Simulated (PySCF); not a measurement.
Screening by computed properties: pick the candidate that meets the target.

All species are isolated and taken at one optimised geometry, non-relativistic unless stated. Electronic properties by PySCF.

Dipoles, sizes and rotational constants follow the conformer. The torsions of the flexible species, by atom-mapped SMILES:
- `[CH3:1][CH2:2][NH:3][SiH2:4][NH2:5]`: C1–C2–N3–Si4 -92°, C2–N3–Si4–N5 -151°, H–N5–Si4–N3 -151°, H–N5–Si4–N3 61°
- `[F:1][B:2]([F:3])[SiH2:4][SiH3:5]`: F1–B2–Si4–Si5 103°
- `[NH2:1][BH:2][CH2:3][SiH3:4]`: N1–B2–C3–Si4 -102°, H–N1–B2–C3 178°, H–N1–B2–C3 -2°
- `[CH2:1]=[CH:2]/[CH:3]=[CH:4]\[CH2:5][O:6][CH3:7]`: C1–C2–C3–C4 180°, C3–C4–C5–O6 -177°, C4–C5–O6–C7 180°
- `[GeH3:1][O:2][SiH2:3][SeH:4]`: Ge1–O2–Si3–Se4 -33°, H–Se4–Si3–O2 -68°
- `[CH3:1][SiH:2]([CH3:3])[c:4]1[cH:5][cH:6][c:7]([SiH:8]([CH3:9])[CH3:10])[cH:11][cH:12]1`: C1–Si2–C4–C5 56°, C6–C7–Si8–C9 -65°
- `[F:1][C@@H:2]1[CH2:3][C@:4]1([F:5])[O:6][C:7]([F:8])([F:9])[F:10]`: C3–C4–O6–C7 -151°, C4–O6–C7–F8 -85°

The conformers of `N#CC[C@@H]1CC[C@H]2O[C@@H]12` aren't listed.

Problem. Wanted: static isotropic polarisability between 78 au and 87 au (CAM-B3LYP/def2-SVPD) and HOMO–LUMO gap above 9.4 eV (CAM-B3LYP/def2-SVPD), at PBE0-D3(BJ)/def2-SVP geometries. Which candidate meets both?
A. `CCN[SiH2]N`
B. `FB(F)[SiH2][SiH3]`
C. `[GeH3][O][SiH2][SeH]`
D. `C[SiH](C)c1ccc([SiH](C)C)cc1`
E. `C=C/C=C\COC`
F. `C(BN)[SiH3]`
G. `O1[C@@H]2CC[C@H]([C@@H]21)CC#N`

Solution. G. Computed values:
| species | static isotropic polarisability | HOMO–LUMO gap |
| --- | --- | --- |
| C(BN)[SiH3] | 64.9 au | 10.59 eV |
| CCN[SiH2]N | 69.8 au | 9.34 eV |
| FB(F)[SiH2][SiH3] | 74.4 au | 9.48 eV |
| O1[C@@H]2CC[C@H]([C@@H]21)CC#N | 80.6 au | 10.33 eV |
| C=C/C=C\COC | 86.4 au | 7.95 eV |
| [GeH3][O][SiH2][SeH] | 88.0 au | 8.97 eV |
| C[SiH](C)c1ccc([SiH](C)C)cc1 | 173.1 au | 8.58 eV |

Problem. Wanted: smallest rotational constant between 0.6 GHz and 2 GHz (PBE0-D3(BJ)/def2-SVP) and lowest triplet excitation (Tamm–Dancoff) above 4.5 eV (TDA CAM-B3LYP/def2-SVPD), at PBE0-D3(BJ)/def2-SVP geometries. Which candidate meets both?
A. `C=C/C=C\COC`
B. `B(N)C[SiH3]`
C. `C[SiH](c1ccc([SiH](C)C)cc1)C`
D. `FB(F)[SiH2][SiH3]`

Solution. D. Computed values:
```
                     species  smallest rotational constant  lowest triplet excitation (Tamm–Dancoff)
C[SiH](c1ccc([SiH](C)C)cc1)C                     0.265 GHz                                   3.92 eV
                 C=C/C=C\COC                     0.903 GHz                                   3.03 eV
           FB(F)[SiH2][SiH3]                     1.330 GHz                                   5.12 eV
                 B(N)C[SiH3]                     2.495 GHz                                   6.34 eV
```

Problem. Wanted: electronic spatial extent ⟨r²⟩ about the centre of nuclear charge below 850 bohr² (CAM-B3LYP/def2-SVPD) and HOMO energy below -8.4 eV (CAM-B3LYP/def2-SVPD), at PBE0-D3(BJ)/def2-SVP geometries. Which candidate meets both?
A. `CCN[SiH2]N`
B. `C=C/C=C\COC`
C. `c1c(ccc([SiH](C)C)c1)[SiH](C)C`
D. `F[C@H]1[C@@](F)(OC(F)(F)F)C1`
E. `FB(F)[SiH2][SiH3]`
F. `NBC[SiH3]`
G. `[GeH3][O][SiH2][SeH]`

Solution. F. Computed values:
```csv
species,electronic spatial extent ⟨r²⟩ about the centre of nuclear charge,HOMO energy
NBC[SiH3],541 bohr²,-9.59 eV
CCN[SiH2]N,800 bohr²,-8.05 eV
FB(F)[SiH2][SiH3],909 bohr²,-9.72 eV
F[C@H]1[C@@](F)(OC(F)(F)F)C1,1231 bohr²,-10.24 eV
C=C/C=C\COC,1273 bohr²,-7.81 eV
[GeH3][O][SiH2][SeH],1408 bohr²,-8.44 eV
c1c(ccc([SiH](C)C)c1)[SiH](C)C,4291 bohr²,-8.31 eV
```

Wall times with 10 to 30 atoms in the input: TDDFT CAM-B3LYP/def2-SVPD (8 runs), 40 s to 4.8 min each; PBE0-D3(BJ)/def2-SVP geometry optimisation (4 runs), 23 s to 11 min each. They ran on one thread of various Arm Neoverse and Intel Xeon processors (where recorded). The times give a sense of scale, and aren't a controlled comparison. Some hosts were shared with other jobs.
